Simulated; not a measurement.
Computed with an electronic-structure code on PBE0-D4/def2-TZVP structures; ΔE is electronic, products minus reactants. CCSD(T)/CBS adds triple-zeta CCSD(T) − MP2 to the extrapolated MP2 energy (def2 sets, frozen cores). This one scheme is used for every species. DFT in def2-TZVPP. Each species was taken in one conformer, which may not be the lowest.

Reaction (ligand exchange at the Si–N bond): `CO[SiH](N)[SiH3]` + H₂S → `CO[SiH]([SiH3])S` + NH₃

| level | ΔE (kJ/mol) |
| --- | --- |
| PBE0-D4 | -17.4 |
| MP2/def2-QZVPP | -15.1 |

**Question.** What does CCSD(T)/CBS give? (An estimate is asked.)

**Answer.** Computed: -12.9 kJ/mol. The listed levels differ from it by -4.5, -2.2 kJ/mol.

Largest T1 diagnostic among the species: 0.012.

In def2-TZVPP, CCSD(T) changes the Hartree–Fock value by −6.2 kJ/mol (the triples alone add −2.2 kJ/mol) and MP2 changes it by −9.9 kJ/mol.

CCSD(T)/CBS has its own doubt, a few kJ/mol and more with outer-core shells, so smaller differences from it don't rank the levels.

Wall-clock times of runs on species here: MP2/def2-QZVPP single point (2 runs), 5.5 to 96 s each. They ran on 2 to 4 threads of AMD EPYC 7R13 (where recorded), plus one NVIDIA H100 GPU for one of the runs. Some shared hosts and GPUs; development build.
